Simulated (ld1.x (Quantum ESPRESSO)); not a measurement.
## Building the PAW potential for chromium (Cr) (LDA (PZ), scalar-relativistic).

- Element: chromium (Cr)
- Generator: ld1.x (Quantum ESPRESSO) 7.5
- Type: PAW
- Functional: LDA (PZ)
- Relativity: scalar-relativistic
- Frozen core: [Ne]
- Valence charge: 14
- Reference configuration: 3s2 3p6 3d3 4s0 4p0 (charge +3)
- Partial waves: 3s (bound): rcut 1.25, rcutus 1.50 bohr; 4s (bound, empty): rcut 1.25, rcutus 1.50 bohr; 3p (bound): rcut 1.50, rcutus 1.80 bohr; 4p (bound, empty): rcut 1.50, rcutus 1.80 bohr; 3d (bound): rcut 1.65, rcutus 1.95 bohr; 3d channel at -2.35 Ry: rcut 1.65, rcutus 1.95 bohr
- Local potential: all-electron potential smoothed inside 1.20 bohr (lloc = -2)
- Core correction: a·sin(br)/r model core, default radius (ld1.x builds one for every PAW set, though the input has nlcc=.false.)
- Augmentation charge: PSQ, inside the norm-conserving radii

All-electron outer shells of the reference configuration (LDA (PZ), scalar-relativistic, ld1.x):

| shell | level (eV) | outermost node (bohr) | outermost maximum (bohr) |
| --- | --- | --- | --- |
| 2p | -600.80 | – | 0.20 |
| 3s | -112.32 | 0.36 | 0.78 |
| 3p | -83.70 | 0.33 | 0.79 |
| 3d | -39.39 | – | 0.79 |
| 4s | -28.96 | 1.08 | 2.16 |
| 4p | -22.53 | 1.16 | 2.45 |

(1) Estimate the cutoffs (Ry, on a coarse ladder) from which the occupation-weighted sum of valence levels, in a spherical-Bessel basis at the reference potential, stays within 10 and 1 mRy of its value at 400 Ry.

(2) What does a ghost test show?

(3) Is the overlap operator S = 1 + Σ q|β⟩⟨β| positive definite (Bessel basis up to 400 Ry)?

## Answers

(1) 30 Ry and 50 Ry.

(2) No extra level below or beside the all-electron valence levels (s, p, d, f tested).

(3) Yes: its lowest eigenvalue is 0.07 (s channel).

Its largest configuration-test error is -31 meV (3s2 3p6 3d5 4s0 4p0). Test run stopped at test 5 of 9 (negative rho).

Timing: the calculation behind this needed 1.5 s of wall time on one thread (processor not recorded).
